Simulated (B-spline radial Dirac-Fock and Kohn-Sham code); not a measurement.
Electron momentum distribution of At²³⁺: Compton profiles

System: At²³⁺, [Kr] 4d10 4f14 5s2.

Input of the calculation (task.json; shells as n, l, electrons):

```json
{"items": [{
  "Z": 85,
  "q": 23,
  "cfg": [[1, 0, 2], [2, 0, 2], [2, 1, 6], [3, 0, 2], [3, 1, 6], [3, 2, 10], [4, 0, 2], [4, 1, 6], [4, 2, 10], [4, 3, 14], [5, 0, 2]],
  "A": 210,
  "rrms": 5.5391,
  "do": ["scatter"],
  "s": [0.0, 0.05, 0.1, 0.15, 0.2, 0.25, 0.3, 0.35, 0.4, 0.45, 0.5, 0.6, 0.7, 0.8, 0.9, 1.0, 1.1, 1.2, 1.4, 1.6, 1.8, 2.0, 2.5, 3.0, 3.5, 4.0, 5.0, 6.0],
  "pz": [0, 0.1, 0.2, 0.3, 0.4, 0.5, 0.6, 0.8, 1.0, 1.2, 1.4, 1.6, 1.8, 2.0, 2.5, 3.0, 4.0, 5.0, 7.0, 10.0, 15.0, 20.0, 30.0, 40.0, 60.0, 100.0],
  "hv_scatter": [1000, 8047.8, 10000, 30000, 50000, 100000, 200000, 1000000]
}]}
```

Command: `python xray_run.py task.json out`

These are calculated numbers from an atomic code on a B-spline grid; the model is the impulse approximation on configuration-average Dirac-Fock orbitals. pz is in atomic units of momentum; subshell profiles are per electron, for a selection of subshells; open shells are spread over both j values by their weights.

```
 pz   J total   J 2s1/2   J 2p3/2   J 4s1/2   J 5s1/2
  0     3.510    0.0299    0.0167     0.131     0.243
0.2     3.502    0.0299    0.0167     0.130     0.240
0.3     3.493    0.0299    0.0167     0.130     0.236
0.4     3.480    0.0299    0.0167     0.129     0.230
0.5     3.464    0.0299    0.0167     0.128     0.223
0.6     3.445    0.0298    0.0167     0.126     0.215
0.8     3.399    0.0298    0.0167     0.123     0.196
  1     3.345    0.0298    0.0167     0.119     0.174
1.2     3.286    0.0297    0.0167     0.115     0.151
1.4     3.224    0.0297    0.0167     0.109     0.127
1.6     3.164    0.0296    0.0167     0.103     0.105
1.8     3.105    0.0295    0.0167    0.0972    0.0860
  2     3.050    0.0294    0.0167    0.0908    0.0696
2.5     2.927    0.0292    0.0167    0.0743    0.0427
  3     2.820    0.0289    0.0167    0.0585    0.0324
  4     2.585    0.0282    0.0167    0.0336    0.0303
  5     2.279    0.0272    0.0166    0.0196    0.0236
  7     1.621    0.0249    0.0165    0.0135   0.00638
 10    0.9572    0.0207    0.0161    0.0108   0.00382
 15    0.4721    0.0134    0.0146   0.00228  0.000949
 20    0.2661   0.00752    0.0122   0.00131  0.000364
 30    0.1049   0.00190   0.00696  0.000616  0.000188
 40   0.04956  0.000791   0.00336  0.000117  3.55e-05
 60   0.01609  0.000689  0.000710  4.07e-05  1.12e-05
100  0.003598  0.000273  4.78e-05  1.84e-05  5.13e-06
```

J(0) = 3.510. The 5s1/2 subshell gives the largest part, 14 %.

Mean momentum ⟨p⟩ by subshell (a.u.): 1s1/2 96.3, 2s1/2 34.3, 2p1/2 44.9, 2p3/2 37.7, 3s1/2 17.2, 3p1/2 20.5, 3p3/2 18.4, 3d3/2 22.1, 3d5/2 21.4, 4s1/2 9.12, 4p1/2 10.2, 4p3/2 9.38, 4d3/2 10.5, 4d5/2 10.2, 4f5/2 11.1, 4f7/2 11.0, 5s1/2 4.99.
